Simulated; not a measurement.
`OC(F)=[Se]` + BH₃ → `BC(O)=[Se]` + H–F  (formal exchange of groups at a C–F bond)

Isolated molecules relaxed with PBE0-D4/def2-TZVP; ΔE leaves out vibrations. CCSD(T)/CBS adds triple-zeta CCSD(T) − MP2 to the extrapolated MP2 energy (def2 sets, frozen cores). This one scheme is used for every species. Functionals use def2-TZVPP. B3LYP here is the variant with VWN-RPA as its local correlation; programs differ in this. For Se outer-core shells are correlated without core-valence functions, which leaves a few kJ/mol of doubt a bond. Scalar relativity is left out up to krypton. Each species was taken in one conformer, which may not be the lowest. Close contacts that the SMILES don't draw, and that count in the energies: Se···B 2.31 Å in `BC(O)=[Se]`.

```tsv
level	ΔE (kJ/mol)
BHLYP-D4	-65.7
ωB97X-V	-65.0
revPBE	-90.1
B3LYP	-71.7
CAM-B3LYP	-63.8
LC-ωPBE	-73.8
MP2/def2-SVP	-71.2
CCSD/def2-SVP	-60.7
```

(1) What does CCSD(T)/CBS give? (An estimate is asked.)

Largest T1 diagnostic among the species: 0.019.

Answers

(1) The program gave: -90.6 kJ/mol. The listed levels differ from it by 24.9, 25.6, 0.5, 18.9, 26.8, 16.8, 19.4, 29.9 kJ/mol.

At CCSD(T), def2-SVP lies +24.2 kJ/mol from the extrapolated value and def2-TZVPP +5.7 kJ/mol. Leaving LDA and LC-ωPBE aside and taking each functional with its dispersion term where it has one, the values, not all of them listed here, spread over 34.3 kJ/mol, from PBE-D4 to ωB97X-V. LDA lies −12.9 kJ/mol from PBE without D4. The D4 term adds −6.0 kJ/mol with B3LYP and −3.1 kJ/mol with PBE0; it sums over pairs of atoms, weighted by their polarisabilities, and B3LYP, whose exchange is more repulsive, gets the larger term.

CCSD(T)/CBS has its own doubt, a few kJ/mol and more with outer-core shells, so smaller differences from it don't rank the levels.

Wall-clock times of runs on species here (2 to 7 atoms): PBE-D4/def2-TZVPP single point (4 runs), 0.2 to 3 s each; BHLYP-D4/def2-TZVPP single point (4 runs), 0.2 to 3.3 s each; CCSD(T)/def2-SVP single point (4 runs), 0.15 to 5.5 s each; wB97X-V/def2-TZVPP single point (4 runs), 0.4 to 9 s each; PBE0-D4/def2-TZVP relaxation (4 runs), 0.76 to 27 s each; PBE0-D4/def2-TZVP vibrational analysis (4 runs), 1.2 s to 1.9 min each. They ran on 2 threads of Arm Neoverse V1 (where recorded). Some hosts were shared, and the program was a development build.
